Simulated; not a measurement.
A set of 12 reactions (isomerisation), with CCSD(T)/CBS values in kJ/mol:

| reaction | ΔE |
| --- | --- |
| `CC(C)[Si](F)(F)C(C)C` → `CC(C)(C)C[Si](C)(F)F` | -31.3 |
| `OC(Cl)C[SiH3]` → `C[Si](C)(O)Cl` | -391.5 |
| `C=[N][Al]1[CH2]C[O]1` → `C=C1[NH][AlH][CH2]O1` | 89.8 |
| `CC([SiH3])=[Se]` → `C1[SiH2]C[Se]1` | -67.6 |
| `CC([SiH3])=[Se]` → `C[SiH]1C[Se]1` | -136.6 |
| `OCC1C[SiH2]1` → `OC1([SiH3])CC1` | -2.5 |
| `BC(C)C=O` → `BCC1CO1` | 90.8 |
| `C[Si]1([SiH3])CC1` → `C=C(C)[SiH2][SiH3]` | 5.9 |
| `OCC1C[SiH2]1` → `CC1(O)C[SiH2]1` | 4.0 |
| `OCC1C[SiH2]1` → `C1CO[SiH2]C1` | -226.2 |
| `C#CN(C)[SiH3]` → `C[SiH2]C1=NC1` | -18.4 |
| `OC(Cl)C[SiH3]` → `CO[SiH](C)Cl` | -282.7 |

Calculated with an electronic-structure code (gas phase, PBE0-D4/def2-TZVP geometries, no zero-point term in ΔE). CBS: MP2 limit from def2 TZ/QZ plus the TZ coupled-cluster correction, frozen cores. DFT in def2-TZVPP. B3LYP here is the variant with VWN-RPA as its local correlation; programs differ in this. For Se outer-core shells are correlated without core-valence functions, which leaves a few kJ/mol of doubt a bond. Scalar relativity is left out up to krypton. One conformer a species, not always the lowest. Close contacts that the SMILES don't draw, and that count in the energies: Se···Si 2.70 Å in `C1[SiH2]C[Se]1`.

Problem. Give the mean, mean absolute and largest difference (level minus CCSD(T)/CBS, kJ/mol) for: PBE-D4, B3LYP-D4, ωB97X-V, ωB97M-V, B2PLYP, r2SCAN, B3LYP, HF/def2-TZVPP, MP2/def2-TZVPP, CCSD/def2-TZVPP, HF/def2-QZVPP, SCS-MP2/def2-QZVPP, HF/CBS(def2), MP2/CBS(def2). (Estimate.)

Solution. The program gave:
| level | mean | mean absolute | largest |
| --- | --- | --- | --- |
| PBE-D4 | 3.5 | 11.9 | 22.4 |
| B3LYP-D4 | 1.4 | 5.7 | -10.0 |
| ωB97X-V | -3.3 | 7.6 | -14.8 |
| ωB97M-V | -2.2 | 4.5 | -12.6 |
| B2PLYP | 1.3 | 3.0 | 6.6 |
| r2SCAN | -1.4 | 6.1 | 14.4 |
| B3LYP | 2.3 | 5.0 | 10.3 |
| HF/def2-TZVPP | -5.5 | 14.3 | -31.3 |
| MP2/def2-TZVPP | -1.0 | 4.6 | 10.7 |
| CCSD/def2-TZVPP | -1.0 | 2.8 | -4.7 |
| HF/def2-QZVPP | -5.7 | 14.8 | -31.3 |
| SCS-MP2/def2-QZVPP | -0.7 | 3.5 | 8.5 |
| HF/CBS(def2) | -5.7 | 14.9 | -31.3 |
| MP2/CBS(def2) | -1.9 | 5.6 | -14.6 |

The largest T1 diagnostic in the set is 0.015, for `CC([SiH3])=[Se]` (customary mark 0.02).

CCSD(T)/CBS is a level of theory with its own doubt, and the functionals carry their triple-zeta basis error, so these figures describe this set and don't rank the functionals.

Wall-clock times of runs on species here (10 to 23 atoms): PBE-D4/def2-TZVPP single point (20 runs), 1.2 to 12 s each on 4 to 6 threads, plus one NVIDIA H100 GPU for 2 of the runs; wB97X-V/def2-TZVPP single point (20 runs), 3.2 to 15 s each on 4 to 6 threads, plus one NVIDIA H100 GPU for 2 of the runs; MP2/def2-QZVPP single point (20 runs), 9 to 43 s each on 4 to 6 threads, plus one NVIDIA H100 GPU for 2 of the runs; PBE0-D4/def2-TZVP vibrational analysis (14 runs), 77 s to 4.9 min each on 4 threads. They ran on various AMD EPYC, Arm Neoverse and Intel Xeon processors (where recorded). Some hosts and some GPUs were shared with other jobs. The program was a development build.
